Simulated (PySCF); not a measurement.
**Spinor energies of Po (polonium, neutral)**

Start: [Xe] 4f14 5d10 6s2 6p4; 6p1/2 filled at m_j = -1/2, +1/2; 6p3/2 filled at m_j = +1/2, +3/2. Calculated with PySCF 2.14 in x2c-TZVPPall-2c with one added diffuse shell each of s, p, d, f type (12s12p10d4f, 126 functions): generalised Hartree-Fock with the X2C-1e Hamiltonian and a Gaussian nucleus; spin-orbit coupling (SO) screened by Boettger's factors.

```tsv
spinor shell	electrons	ε, screened SO (eV)	weight of nominal j (screened SO)	rms radius, screened SO (bohr)
1s1/2	2	-93599.3	1.000	0.0175
2s1/2	2	-17050.1	1.000	0.0706
2p1/2	2	-16364.1	1.000	0.0596
2p3/2	4	-13903.2	1.000	0.0681
3s1/2	2	-4211.9	1.000	0.180
3p1/2	2	-3902.6	1.000	0.172
3p3/2	4	-3342.3	1.000	0.189
3d3/2	4	-2842.9	1.000	0.165
3d5/2	6	-2725.0	1.000	0.170
4s1/2	2	-1019.6	1.000	0.393
4p1/2	2	-883.43	1.000	0.396
4p3/2	4	-742.45	1.000	0.431
4d3/2	4	-521.15	1.000	0.437
4d5/2	6	-494.11	1.000	0.448
4f5/2	6	-203.56	1.000	0.465
5s1/2	2	-196.33	1.000	0.866
5p1/2	2	-146.14	1.000	0.924
5p3/2	4	-118.16	1.000	1.01
5d3/2	4	-44.490	1.000	1.24
5d5/2	6	-40.572	1.000	1.27
6s1/2	2	-21.773	0.999	2.26
6p1/2	2	-10.849	0.923	2.78
6p3/2	2	-8.275	0.939	3.15
```

(1) Where does 4f7/2 lie, and what is the 4f spin-orbit splitting (screened SO)?

```
   quantity   screened SO
E (hartree)  -22219.72361
        M_J             2
       ⟨J²⟩         6.032
       ⟨L²⟩         2.996
       ⟨S²⟩         1.886
```

Each row is a mean over spinors that exchange with the open shell spreads, by up to 3.055 eV (6s1/2).

Breit and QED terms are absent; they matter most for the inner s and p1/2 levels.

Densities and radii are taken from the X2C orbitals without a picture-change correction, which distorts them close to the nucleus.

Answers

(1) At -197.60 eV, 5.963 eV above 4f5/2.

Cost: the PySCF run behind this needed 6.7 s on 4 threads of Arm Neoverse V2. The host was shared with other jobs, which can slow a run. Work shared with other runs, such as the integrals, isn't counted.
